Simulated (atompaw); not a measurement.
# Building the PAW (atompaw) potential for lanthanum (PBE, scalar-relativistic).

atompaw 4.2.0.5 was run on this input:

```
La 57
GGA-PBE scalarrelativistic loggrid 2001 logderivrange -5 5 251
6 6 5 4 0 0
6 0 1.5
6 1 0.5
5 2 1
4 3 0
0 0 0
c
c
c
c
v
v
c
c
c
v
v
c
c
v
v
3
3.00 2.65 2.45 2.45
n
n
y
0.8
n
y
4.25
n
custom polynom gramschmidtortho sinc
4 1 troulliermartins
2.50
3.00
2.30
3.00
3.00
3.00
1.30
1.30
PWSCFOUT
UPFDX 0.0125d0 UPFXMIN -7.d0 UPFZMESH 57.d0
END
```

Command:

```bash
atompaw < La.input > La.log
```

Resulting log (summary file):

```
Completed calculations for La (AE)

 Exchange-correlation type: GGA, Perdew-Burke-Ernzerhof

 Radial integration grid is logarithmic
 r0 =   1.1779470E-04 h =   6.7142977E-03   n =      2001 rmax =   8.0000000E+01

 Scalar relativistic calculation

 AEatom converged in  35 iterations
   nz     =  57.00
   delta  =       4.136871178722E-15

 All Electron Orbital energies:
  n  l      occupancy      energy
  1  0      2.0000000E+00 -2.8483046E+03
  2  0      2.0000000E+00 -4.5345545E+02
  3  0      2.0000000E+00 -9.7022056E+01
  4  0      2.0000000E+00 -1.9626373E+01
  5  0      2.0000000E+00 -2.9024478E+00
  6  0      1.5000000E+00 -2.9354658E-01
  2  1      6.0000000E+00 -4.0640190E+02
  3  1      6.0000000E+00 -8.1998888E+01
  4  1      6.0000000E+00 -1.4741570E+01
  5  1      6.0000000E+00 -1.6873462E+00
  6  1      5.0000000E-01 -1.1873467E-01
  3  2      1.0000000E+01 -6.0421737E+01
  4  2      1.0000000E+01 -7.6746077E+00
  5  2      1.0000000E+00 -2.6001259E-01
  4  3      0.0000000E+00 -3.6064579E-01

 Total energy
   Total                    :   -16986.48433098148962

 ---
 Completed calculations for La (SC)

 Exchange-correlation type: GGA, Perdew-Burke-Ernzerhof

 Radial integration grid is logarithmic
 r0 =   1.1779470E-04 h =   6.7142977E-03   n =      2001 rmax =   8.0000000E+01

 Scalar relativistic calculation

 SCatom converged in   6 iterations
   nz     =  57.00
   delta  =       3.799170432826E-15

 Valence Electron Orbital energies:
  n  l      occupancy      energy
   5  0      2.0000000E+00 -2.9024478E+00
   6  0      1.5000000E+00 -2.9354658E-01
   5  1      6.0000000E+00 -1.6873462E+00
   6  1      5.0000000E-01 -1.1873467E-01
   5  2      1.0000000E+00 -2.6001259E-01
   4  3      0.0000000E+00 -3.6064579E-01

 Total energy
   Total                    :   -16986.48433099663816
   Valence                  :     -457.78049203104752

 PAW parameters:
       lmax =            3
         rc =    3.0002549468383508
        irc =         1512
   rc_shape =    2.6586935749087521
    rc_vloc =    2.4528719803042209
    rc_core =    2.4528719803042209
   Vloc: Norm-conserving Troullier-Martins with l= 4;e=   1.0000E+00
   Projector type: polynomial pseudization + Gram-Schmidt ortho.
   Sinc^2 compensation charge shape zeroed at   2.6587E+00

 Number of basis functions     8
 No.   n  nodes  l      Energy         Cp coeff         Occ
  1    5    4    0   -0.2902448E+01  0.1000000E+01  0.2000000E+01
  2    6    5    0   -0.2935466E+00  0.2174670E+00  0.1500000E+01
  3    5    3    1   -0.1687346E+01  0.1000000E+01  0.6000000E+01
  4    6    4    1   -0.1187347E+00  0.3184986E+00  0.5000000E+00
  5    5    2    2   -0.2600126E+00  0.1000000E+01  0.1000000E+01
  6  999    3    2    0.8000000E+00  0.1617851E+00  0.0000000E+00
  7    4    0    3   -0.3606458E+00  0.1000000E+01  0.0000000E+00
  8  999    1    3    0.4250000E+01 -0.2218810E+00  0.0000000E+00

 Eigenvalues of overlap operator (in the basis of projectors):
    1        3.15672059E-02
    2        3.40517191E-01
    3        4.13292324E-01
    4        7.04392235E-01
    5        8.99730021E+00
    6        1.37760164E+01
    7        6.11221135E+01
    8        2.77364488E+02

 Orbital leakage outside PAW augmentation regions
   orb  is_core?  %out_of_sphere
   1 0    T           0.00
   2 0    T           0.00
   3 0    T          -0.00
   4 0    T           0.00
   5 0    F           1.14
   6 0    F          84.32
   2 1    T           0.00
   3 1    T          -0.00
   4 1    T           0.00
   5 1    F           4.48
   6 1    F          95.03
   3 2    T          -0.00
   4 2    T           0.00
   5 2    F          40.35
   4 3    F           2.32

 Summary of PAW energies
   Total valence energy     :   -457.78049004403709
   Smooth energy            :     -2.02115291398126
   One center               :   -455.75933713005583
   Smooth kinetic           :     17.69600479737326
   Vloc energy              :    -16.62623403245837
   Smooth exch-corr         :    -10.45853608036901
   One-center xc            :   -395.67803362698487
```

The run took about 8.6 s on one core of a shared server CPU.
